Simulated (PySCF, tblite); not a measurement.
Species: C7H13P.
Structure used (GFN2-xTB), in Å, numbered top down from 1:
```xyz
21
C7H13P angstrom
C      2.5020    1.5088    0.2865
C      1.9345    0.1615    0.7119
C      0.5788   -0.1478    0.1534
C     -0.1527    0.6180   -0.6493
P     -1.7607   -0.0898   -1.1309
C     -2.7681    0.5826    0.2845
C     -1.2336   -1.7175   -0.3765
C     -0.0537   -1.4527    0.5605
H      1.8558    2.3184    0.6169
H      3.4866    1.6549    0.7247
H      2.5972    1.5580   -0.7956
H      2.6213   -0.6339    0.4040
H      1.8719    0.1195    1.8048
H      0.1495    1.5797   -1.0284
H     -3.7259    0.0665    0.3109
H     -2.2536    0.4571    1.2350
H     -2.9515    1.6410    0.1099
H     -0.9200   -2.3598   -1.2033
H     -2.0719   -2.2057    0.1215
H      0.6734   -2.2667    0.5185
H     -0.3882   -1.3752    1.5999
```

Level of theory: PBE0/pcSseg-1 in PySCF (dipole) on a GFN2-xTB geometry, gas phase.

Take the most abundant isotopes and a rigid rotor. The values belong to one conformer with, in the numbering `[CH3:1][CH2:2][C:3]1=[CH:4][P:5]([CH3:6])[CH2:7][CH2:8]1`, C1–C2–C3–C4 0°, C3–C4–P5–C6 89°, C4–P5–C7–C8 18°, P5–C7–C8–C3 -21°, C2–C3–C8–C7 -166°.

(1) Give the principal moments of inertia and the rotational constants in GHz.

(2) Classify the top.

(3) What does the inertial defect say?

(4) Give the other two planar moments, Paa and Pbb, and the rms extents of the mass along the axes.

(5) Predict some low-J microwave lines.

## Answers

(1) Ia = 163.42, Ib = 463.58, Ic = 535.17 u·Å²; 505379 MHz·u·Å²/I gives 3092, 1090 and 944.3 MHz, that is A = 3.0924, B = 1.0902, C = 0.9443 GHz.

(2) An asymmetric top: κ = (2 × 1090 − 3092 − 944.3)/(3092 − 944.3) = -0.86.

(3) Not planar: Δ = Ic − Ia − Ib = -91.83 u·Å². For a rigid frame Δ = −2 Σ m c², so Σ m c² = 45.92 u·Å² lies off the ab plane: 14.66 from hydrogen and 31.25 from heavier atoms. The atom farthest from that plane is 1.91 Å away.

(4) Paa = Σ m a² = (Ib + Ic − Ia)/2 = 417.66 and Pbb = Σ m b² = (Ia + Ic − Ib)/2 = 117.51 u·Å². With the mass M = 128.08 u, the rms extents √(P/M) along a, b and c are 1.81, 0.96, 0.60 Å.

(5) The dipole components are |μa| = 1.22 D, |μb| = 0.90 D, |μc| = 1.25 D. The squared components, which scale the intensities, stand as 0.96 : 0.52 : 1.00 (a : b : c). Some lines, for components of 0.1 D or more:

```tsv
type	branch	J(Ka,Kc)	MHz	lower level (cm⁻¹)
a	Q	3(1,2) ← 3(1,3)	875	0.462
c	Q	3(1,3) ← 3(0,3)	1671	0.406
c	Q	2(1,2) ← 2(0,2)	1864	0.203
c	Q	1(1,1) ← 1(0,1)	2002	0.068
a	R	1(0,1) ← 0(0,0)	2035	0.000
b	Q	1(1,0) ← 1(0,1)	2148	0.068
a	R	2(1,2) ← 1(1,1)	3923	0.135
a	R	2(0,2) ← 1(0,1)	4061	0.068
a	R	2(1,1) ← 1(1,0)	4215	0.140
c	Q	3(2,2) ← 3(1,2)	5793	0.491
c	Q	2(2,1) ← 2(1,1)	6007	0.280
a	R	3(0,3) ← 2(0,2)	6073	0.203
a	R	3(1,2) ← 2(1,1)	6317	0.280
b	R	3(1,3) ← 2(0,2)	7744	0.203
c	Q	3(3,1) ← 3(2,1)	10342	0.685
b	R	2(2,0) ← 1(1,1)	10375	0.135
b	Q	3(3,1) ← 3(2,2)	10381	0.684
b	R	3(2,2) ← 2(1,1)	12110	0.280
b	R	3(2,1) ← 2(1,2)	12586	0.266
c	R	3(3,0) ← 2(2,0)	16477	0.481
b	R	3(3,0) ← 2(2,1)	16484	0.480
```

Its GFN2-xTB frequencies are all real (lowest 52 cm⁻¹). Constants of a rigid frame at the computed geometry: no zero-point averaging, no centrifugal distortion. A rigid rotor knows nothing of internal rotation, which can split or shift real lines.

Wall times with 21 atoms in the input: PBE0/pcSseg-1 NMR shielding in PySCF, 29 s, on one thread of Arm Neoverse V2. Each time covers all that its run computed. The hosts were shared, so the times are rough.
